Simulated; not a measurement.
Coupled-cluster diagnostics for Cu(PH3)(vinyl) (C₂H₆CuP).

Geometry of the singlet (r2SCAN-D4/def2-SVP):

```xyz
10

Cu   -0.325   -0.201   -0.112
P    -0.248   -2.279   -0.777
H     0.451   -2.627   -1.967
H    -1.455   -2.972   -1.074
H     0.326   -3.278    0.058
C    -0.388    1.599    0.468
C     0.681    2.325    0.850
H    -1.349    2.144    0.515
H     1.702    1.918    0.856
H     0.605    3.373    1.183
```

Correlated methods freeze 16 core orbitals. In CCSD on the charge 1 doublet the largest single amplitude is 0.16, so its Hartree–Fock determinant may place the open shell otherwise than the density functionals do.

Question: Estimate the CCSD(T) correlation energy, the shares of MP2 and (T), T1 and the reference's ⟨S²⟩ for: charge 0, singlet, own geometry in def2-TZVP; charge 1, doublet, vertical in def2-TZVP; and the rough time on 4 threads of Arm Neoverse V1 on a shared host.

Answer: 
```json
{"state": "charge 0, singlet, own geometry", "basis": "def2-TZVP", "correlation (eV)": "-26.424", "MP2 share (%)": "98.3", "(T) share (%)": "4.5", "T1": "0.025", "⟨S²⟩ (pure)": "0.00 (0.00)", "wall time": "47 s", "remarks": "test for broken spin undecided"}
{"state": "charge 1, doublet, vertical", "basis": "def2-TZVP", "correlation (eV)": "-25.043", "MP2 share (%)": "95.4", "(T) share (%)": "4.2", "T1": "0.051", "⟨S²⟩ (pure)": "1.01 (0.75)", "wall time": "11 min", "remarks": "large T1 (0.051), spin-contaminated (⟨S²⟩ 1.01)"}
```
Customary marks for T1 are 0.02 (closed shells), 0.045 (open shells) and about 0.05 (3d metals). T1 exceeds 0.02 in 2 of 2 rows and 0.045 in 1; the higher it lies, the less the single-reference result can be trusted.
